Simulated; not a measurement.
C2H4N2OSi, SMILES O[SiH]1N=CC=N1.

Coordinates come from a r2SCAN-D4/def2-SVP optimisation. This is a generated structure with no PubChem entry under its InChIKey; it may be hypothetical. The values are those of a single conformer.

Two levels are set side by side: PBE/def2-SVPD and PBE0/def2-SVPD. Energy differences of separate SCF runs at the same geometry; the states with an electron removed or added have multiplicity 2 and 2. Differences are taken from unrounded values.

```tsv
quantity	PBE0	PBE	PBE minus PBE0
vertical ionisation energy (eV)	9.98	9.48	-0.50
vertical electron affinity (eV)	0.68	0.75	0.07
vertical singlet–triplet gap (eV)	2.94	2.57	-0.37
```
